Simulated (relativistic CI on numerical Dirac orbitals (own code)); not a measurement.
# Calculated levels, Fl61+

Calculated at this level of theory: Dirac-Coulomb-Breit CI, KLI orbitals optimised for each configuration, model QED (radiative potential, 1s self-energy scaled to tabulated hydrogen-like ionisation energies up to Z = 110 and extrapolated), unscaled Slater integrals (own radial code, finite nucleus).

Configurations in the expansion (outside the closed core [Ar] 3d10): 4s2 4p6 4d10 4f7, 4s2 4p6 4d9 4f8, 4s2 4p6 4d10 4f6 5s, 4s2 4p5 4d10 4f8, 4s2 4p6 4d10 4f5 5s2, 4s2 4p6 4d10 4f6 5p, 4s 4p6 4d10 4f8, 4s2 4p6 4d10 4f6 6s, 4p6 4d10 4f9, 4p6 4d10 4f7 5s2. Levels of other configurations are missing.

The lowest level is 4s2 4p6 4d10 4f7 4D°_7/2, with 20 % of that term; Hund's rules for 4s2 4p6 4d10 4f7 give 8S° with J = 7/2, of which the calculation keeps J, while another term leads.

```csv
No.,Configuration,Term,J,E (eV),%,Next component (%),jj configuration (%)
1,4s2 4p6 4d10 4f7,4D°,7/2,0.000,20,17 2F°,4f7/2 (96)
2,4s2 4p6 4d10 4f7,6P°,7/2,36.586,25,20 4H°,4f5/2^5 4f7/2^2 (92)
3,4s2 4p6 4d10 4f7,4H°,9/2,44.348,23,20 4G°,4f5/2^5 4f7/2^2 (99)
4,4s2 4p6 4d10 4f7,4F°,5/2,44.715,22,20 4D°,4f5/2^5 4f7/2^2 (98)
5,4s2 4p6 4d10 4f7,4K°,17/2,46.022,28,27 2L°,4f5/2^5 4f7/2^2 (98)
6,4s2 4p6 4d10 4f7,2H°,11/2,49.673,22,17 4G°,4f5/2^5 4f7/2^2 (97)
7,4s2 4p6 4d10 4f7,2F°,7/2,50.167,19,17 4D°,4f5/2^5 4f7/2^2 (94)
8,4s2 4p6 4d10 4f7,2I°,13/2,50.438,25,19 4H°,4f5/2^5 4f7/2^2 (98)
9,4s2 4p6 4d10 4f7,2G°,9/2,52.779,20,17 2H°,4f5/2^5 4f7/2^2 (97)
10,4s2 4p6 4d10 4f7,4S°,3/2,53.088,19,17 2P°,4f5/2^5 4f7/2^2 (93)
11,4s2 4p6 4d10 4f7,4I°,15/2,54.332,22,20 2K°,4f5/2^5 4f7/2^2 (96)
12,4s2 4p6 4d10 4f7,4H°,11/2,57.711,20,17 2H°,4f5/2^5 4f7/2^2 (95)
13,4s2 4p6 4d10 4f7,4D°,5/2,58.787,20,16 4F°,4f5/2^5 4f7/2^2 (94)
14,4s2 4p6 4d10 4f7,2I°,13/2,60.036,20,20 4H°,4f5/2^5 4f7/2^2 (96)
15,4s2 4p6 4d10 4f7,2G°,7/2,61.795,21,19 4G°,4f5/2^5 4f7/2^2 (95)
16,4s2 4p6 4d10 4f7,4D°,3/2,64.247,29,22 2D°,4f5/2^5 4f7/2^2 (91)
17,4s2 4p6 4d10 4f7,2H°,9/2,67.117,24,23 2G°,4f5/2^5 4f7/2^2 (93)
18,4s2 4p6 4d10 4f7,4D°,1/2,67.146,58,25 2P°,4f5/2^5 4f7/2^2 (91)
19,4s2 4p6 4d10 4f7,2F°,5/2,77.492,37,26 4G°,4f5/2^5 4f7/2^2 (83)
20,4s2 4p6 4d10 4f7,8S°,7/2,78.158,31,16 2F°,4f5/2^4 4f7/2^3 (88)
21,4s2 4p6 4d10 4f7,6D°,9/2,84.777,25,23 6I°,4f5/2^4 4f7/2^3 (98)
22,4s2 4p6 4d10 4f7,6I°,17/2,86.119,31,23 4N°,4f5/2^4 4f7/2^3 (97)
23,4s2 4p6 4d10 4f7,6P°,5/2,87.550,33,18 4G°,4f5/2^4 4f7/2^3 (94)
24,4s2 4p6 4d10 4f7,6I°,11/2,87.861,34,18 4H°,4f5/2^4 4f7/2^3 (97)
25,4s2 4p6 4d10 4f7,6I°,15/2,89.098,31,26 4K°,4f5/2^4 4f7/2^3 (95)
26,4s2 4p6 4d10 4f7,6D°,7/2,89.667,24,15 6I°,4f5/2^4 4f7/2^3 (94)
27,4s2 4p6 4d10 4f7,6I°,13/2,89.875,34,15 4H°,4f5/2^4 4f7/2^3 (95)
28,4s2 4p6 4d10 4f7,2O°,23/2,90.522,46,31 4N°,4f5/2^4 4f7/2^3 (100)
29,4s2 4p6 4d10 4f7,2M°,19/2,90.972,31,29 4N°,4f5/2^4 4f7/2^3 (99)
30,4s2 4p6 4d10 4f7,6F°,3/2,91.749,17,16 6D°,4f5/2^4 4f7/2^3 (97)
31,4s2 4p6 4d10 4f7,4H°,13/2,93.296,30,22 4L°,4f5/2^4 4f7/2^3 (99)
32,4s2 4p6 4d10 4f7,4K°,11/2,93.892,22,22 4G°,4f5/2^4 4f7/2^3 (98)
33,4s2 4p6 4d10 4f7,6D°,1/2,94.152,41,22 4P°,4f5/2^4 4f7/2^3 (94)
34,4s2 4p6 4d10 4f7,4G°,9/2,94.178,25,20 4H°,4f5/2^4 4f7/2^3 (97)
35,4s2 4p6 4d10 4f7,6G°,7/2,94.194,28,14 4D°,4f5/2^4 4f7/2^3 (98)
36,4s2 4p6 4d10 4f7,2N°,21/2,94.333,30,25 4N°,4f5/2^4 4f7/2^3 (99)
37,4s2 4p6 4d10 4f7,6P°,3/2,95.577,32,20 2D°,4f5/2^4 4f7/2^3 (86)
38,4s2 4p6 4d10 4f7,4L°,15/2,95.827,26,18 2K°,4f5/2^4 4f7/2^3 (97)
39,4s2 4p6 4d10 4f7,4H°,11/2,96.004,33,23 4I°,4f5/2^4 4f7/2^3 (99)
40,4s2 4p6 4d10 4f7,2F°,5/2,96.315,20,19 4D°,4f5/2^4 4f7/2^3 (93)
41,4s2 4p6 4d10 4f7,2G°,9/2,97.695,18,16 6G°,4f5/2^4 4f7/2^3 (97)
42,4s2 4p6 4d10 4f7,6G°,11/2,98.178,21,21 4K°,4f5/2^4 4f7/2^3 (97)
43,4s2 4p6 4d10 4f7,4K°,15/2,98.216,28,21 4I°,4f5/2^4 4f7/2^3 (99)
44,4s2 4p6 4d10 4f7,4G°,7/2,98.377,35,17 2G°,4f5/2^4 4f7/2^3 (97)
45,4s2 4p6 4d10 4f7,2I°,13/2,98.707,18,14 4H°,4f5/2^4 4f7/2^3 (97)
46,4s2 4p6 4d10 4f7,4I°,15/2,98.974,26,23 2K°,4f5/2^4 4f7/2^3 (99)
47,4s2 4p6 4d10 4f7,2H°,9/2,99.250,35,25 4I°,4f5/2^4 4f7/2^3 (98)
48,4s2 4p6 4d10 4f7,4D°,5/2,99.462,20,15 4G°,4f5/2^4 4f7/2^3 (96)
49,4s2 4p6 4d10 4f7,2M°,19/2,99.547,33,23 4L°,4f5/2^4 4f7/2^3 (99)
50,4s2 4p6 4d10 4f7,2L°,17/2,99.702,37,28 2M°,4f5/2^4 4f7/2^3 (98)
51,4s2 4p6 4d10 4f7,2I°,13/2,100.553,46,21 4I°,4f5/2^4 4f7/2^3 (99)
52,4s2 4p6 4d10 4f7,4L°,17/2,100.654,36,29 4K°,4f5/2^4 4f7/2^3 (99)
53,4s2 4p6 4d10 4f7,4H°,9/2,101.852,28,15 4G°,4f5/2^4 4f7/2^3 (97)
54,4s2 4p6 4d10 4f7,2K°,13/2,102.149,20,20 4H°,4f5/2^4 4f7/2^3 (96)
55,4s2 4p6 4d10 4f7,4H°,11/2,102.194,26,18 4I°,4f5/2^4 4f7/2^3 (96)
56,4s2 4p6 4d10 4f7,4D°,3/2,102.244,33,25 4F°,4f5/2^4 4f7/2^3 (91)
57,4s2 4p6 4d10 4f7,4F°,7/2,102.909,24,17 2F°,4f5/2^4 4f7/2^3 (95)
58,4s2 4p6 4d10 4f7,2F°,5/2,103.209,40,40 4G°,4f5/2^4 4f7/2^3 (94)
59,4s2 4p6 4d10 4f7,4D°,1/2,103.925,46,36 2P°,4f5/2^4 4f7/2^3 (93)
60,4s2 4p6 4d10 4f7,4F°,3/2,104.484,28,21 4D°,4f5/2^4 4f7/2^3 (90)
61,4s2 4p6 4d10 4f7,4H°,7/2,104.619,29,17 4F°,4f5/2^4 4f7/2^3 (95)
62,4s2 4p6 4d10 4f7,2I°,13/2,105.669,19,18 2K°,4f5/2^4 4f7/2^3 (97)
63,4s2 4p6 4d10 4f7,2I°,11/2,105.730,24,22 2H°,4f5/2^4 4f7/2^3 (96)
64,4s2 4p6 4d10 4f7,4D°,5/2,106.120,41,18 4P°,4f5/2^4 4f7/2^3 (97)
65,4s2 4p6 4d10 4f7,4K°,15/2,106.150,29,27 2K°,4f5/2^4 4f7/2^3 (98)
66,4s2 4p6 4d10 4f7,2G°,7/2,106.659,33,23 4G°,4f5/2^4 4f7/2^3 (95)
67,4s2 4p6 4d10 4f7,2L°,17/2,107.419,31,29 2M°,4f5/2^4 4f7/2^3 (97)
68,4s2 4p6 4d10 4f7,4G°,9/2,107.715,27,27 2G°,4f5/2^4 4f7/2^3 (96)
69,4s2 4p6 4d10 4f7,2M°,19/2,108.687,45,32 4L°,4f5/2^4 4f7/2^3 (97)
70,4s2 4p6 4d10 4f7,4G°,11/2,109.913,29,21 2H°,4f5/2^4 4f7/2^3 (97)
```

Energies count from the lowest computed level; ° marks odd parity. Filled j subshells are mostly left out of the jj labels.

The mean weight of the leading LS term, summed over parents, in these 70 levels is 29 %, and that of the leading jj configuration (from the same eigenvectors) 96 %, so jj coupling describes them better and the LS labels are nominal.

At this charge energies of transitions that change n are usually good to better than 1 %, and those within a shell (Δn = 0) to a few per cent.

LS names give the leading component of a level, which can be under half, so a name can repeat, a term be missing and a line seem to break the LS rules.

Cost: the calculation behind this took 7.8 s of wall time on one thread (processor not recorded).
